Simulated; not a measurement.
A set of 12 reactions (group exchange), with CCSD(T)/CBS values in kJ/mol:

| reaction | ΔE |
| --- | --- |
| `C=[C](F)[InH2]` + `[GaH3]` → `C=[C]([GaH2])[InH2]` + H–F | -86.4 |
| `COB(OC)OC` + CH₄ → `COB(C)OC` + CH₃OH | 124.8 |
| `C[O][GeH2][Cl]` + `N=C(O)CS` → `[SH][GeH2][Cl]` + `COCC(=N)O` | -1.1 |
| `FC(S)[TeH]` + `NC1=NC1F` → `FC1N=C1[TeH]` + `NC(F)S` | 2.9 |
| `[OH][Al]([SH])[AlH][F]` + `OBF` → `O[B](F)[AlH][F]` + `[OH][AlH][SH]` | 47.7 |
| `COC(F)CCl` + `BO` → `OBCCl` + `COCF` | -37.5 |
| `B[SiH](O)OC` + `C=C(N)CI` → `BC(=C)CI` + `CO[SiH](N)O` | -161.4 |
| `OB(O)O[SiH3]` + `[BH2][AlH][CH3]` → `[BH2][AlH][CH2][SiH3]` + `OB(O)O` | 76.9 |
| `CCC(N)CN` + `CCl` → `CCCl` + `CC(N)CN` | -12.2 |
| `C[O][Mo](=[NH])(=[NH])[NH2]` + `CC[BH][AlH2]` → `CCC[BH][AlH2]` + `[NH]=[Mo](=[NH])([NH2])[OH]` | -52.1 |
| `O[SiH2]B(F)Cl` + CH₄ → `CB(Cl)[SiH2]O` + H–F | 134.2 |
| `C[SiH](N)O` + `BF` → `C[SiH](N)BF` + H₂O | 144.2 |

Isolated molecules relaxed with PBE0-D4/def2-TZVP; ΔE leaves out vibrations. CCSD(T)/CBS is the MP2 limit (def2-TZVPP, def2-QZVPP) plus CCSD(T) − MP2 in def2-TZVPP, frozen cores. This one scheme is used for every species. Functionals use def2-TZVPP. B3LYP here is the variant with VWN-RPA as its local correlation; programs differ in this. Elements past krypton have def2 core potentials. For Ga, Ge, I, In, Mo, Te outer-core shells are correlated without core-valence functions, which leaves a few kJ/mol of doubt a bond. Scalar relativity is left out up to krypton. Each species was taken in one conformer, which may not be the lowest.

Give the mean, mean absolute and largest difference (level minus CCSD(T)/CBS, kJ/mol) for: r2SCAN-D4, B3LYP-D4, ωB97X-V, ωB97M-V, PBE, r2SCAN, B3LYP, MP2/def2-TZVPP, CCSD/def2-TZVPP, CCSD(T)/def2-TZVPP, HF/def2-QZVPP, HF/CBS(def2), MP2/CBS(def2), CCSD/CBS(def2). (Estimate.)

The program gave:
```csv
level,mean,mean absolute,largest
r2SCAN-D4,3.9,7.1,29.9
B3LYP-D4,5.0,7.3,27.1
ωB97X-V,4.6,6.1,32.1
ωB97M-V,2.8,5.7,27.9
PBE,2.2,11.5,34.5
r2SCAN,4.1,7.4,31.5
B3LYP,6.5,9.4,37.7
MP2/def2-TZVPP,0.1,3.2,9.7
CCSD/def2-TZVPP,2.2,3.3,11.4
CCSD(T)/def2-TZVPP,1.4,2.6,7.8
HF/def2-QZVPP,10.6,13.0,38.3
HF/CBS(def2),10.7,13.1,38.5
MP2/CBS(def2),-1.3,4.1,-16.9
CCSD/CBS(def2),0.8,1.2,3.5
```

The largest T1 diagnostic in the set is 0.022, for `[NH]=[Mo](=[NH])([NH2])[OH]` (customary mark 0.02).

CCSD(T)/CBS is a level of theory with its own doubt, and the functionals carry their triple-zeta basis error, so these figures describe this set and don't rank the functionals.

Wall times of runs on species here (2 to 18 atoms): PBE0-D4/def2-TZVPP single point (46 runs), 0.15 to 7.5 s each on 2 to 4 threads, plus one NVIDIA H100 GPU for 4 of the runs; wB97X-V/def2-TZVPP single point (46 runs), 0.4 to 19 s each on 2 to 4 threads, plus one NVIDIA H100 GPU for 4 of the runs; MP2/def2-QZVPP single point (36 runs), 4.1 to 49 s each on 2 to 4 threads, plus one NVIDIA H100 GPU for 4 of the runs; PBE0-D4/def2-TZVP vibrational analysis (35 runs), 0.8 s to 6.4 min each on 2 to 4 threads, plus one NVIDIA H100 GPU for one of the runs. They ran on various AMD EPYC, Arm Neoverse and Intel Xeon processors (where recorded). Some hosts and some GPUs were shared, so the times are rough. The program was a development build.
